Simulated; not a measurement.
Values are calculated unless marked as measured or tabulated.
Cm90+, 6 electrons, occupied as [He] 2s2 2p2 (the NIST ground configuration).

Level of theory: scalar-relativistic Kohn-Sham, r2SCAN, spin-polarised, spherical densities, finite nucleus; open shells are filled with parallel spins first (spin-orbit coupling, left out, can overturn this in heavy ions); meta-GGA in the generalised Kohn-Sham scheme; Fermi nuclear charge, rms radius 5.8153 fm (a radial shooting solver on a logarithmic mesh with Libxc functionals).

Energy parts (eV):
total: -425170.09
kinetic: 564583.39
electron-nucleus: -999721.21
Hartree: 13504.14
exchange-correlation: -3536.41

Orbitals (lengths in bohr, moments of r in powers of bohr; <r^-3> diverges for s and p1/2; r(max) is where P^2 peaks; r(90%) holds 90 % of the orbital's charge):
orbital,occ.,eigenvalue (eV),<1/r>,r(90%),<r^-3>,r(max)
1s up,1,-140722.3,132.8,0.0238,-,0.007501
1s down,1,-140647.2,132.9,0.0237,-,0.007498
2s up,1,-35109.10,32.30,0.0815,-,0.04443
2s down,1,-34980.46,32.22,0.0816,-,0.04447
2p up,2,-30745.60,26.34,0.0794,61680,0.03808
2p down,0,-30599.75,26.30,0.0796,61460,0.03816
3s up,0,-14621.67,13.08,0.183,-,0.1191
3s down,0,-14531.71,13.16,0.182,-,0.1187
3p up,0,-13348.34,11.38,0.187,19230,0.1199
3p down,0,-13248.28,11.45,0.187,19520,0.1193
3d up,0,-12658.98,10.61,0.168,2239,0.09410
3d down,0,-12573.50,10.63,0.168,2248,0.09403

The highest occupied level is 2p up at -30746 eV. For comparison, the ionisation energy in NIST's Atomic Spectra Database is 34600 eV (theoretical). In exact Kohn-Sham theory the highest level is minus the ionisation energy, but local and semilocal functionals leave it too shallow, through self-interaction and a potential that decays too fast; potentials with the right tail come closer. The density falls to 0.001 e/bohr^3 at r = 0.23 bohr. The spin density at the nucleus is -868 e/bohr^3 (1s -4047, 2s 3179). The electron density at the nucleus is 9.342e+06 e/bohr^3 (large components only).

The run behind this took 0.1 s on one thread (processor not recorded).
